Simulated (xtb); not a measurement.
The xtb input:
```
$ xtb mol.xyz --gfn 0 --chrg 1 --etemp 3000 --json

# file mol.xyz
8

F      2.52606078    -1.37086300     0.02894850
Si     1.70176442    -0.09884788    -0.25710562
F      2.52661788     1.08525068    -0.80212720
O      0.18977951    -0.01893190    -0.02059400
Si    -1.49023487     0.08533980     0.22694552
F     -1.61934745     1.12209187     1.37565605
F     -1.90269883    -1.36080255     0.61210987
F     -2.02837124     0.56216390    -1.14936577
```

Question: Give the total energy (a free energy at this electronic temperature) at the level xtb with GFN0-xTB.

Answer: -24.4800 Eh

Question: Estimate the HOMO-LUMO gap that GFN0-xTB returns for this input.

Answer: 4.36 eV

Question: Predict the partial charges in atom order from GFN0-xTB.

Answer: F1 -0.14, Si2 1.04, F3 -0.14, O4 -0.41, Si5 1.05, F6 -0.14, F7 -0.14, F8 -0.14
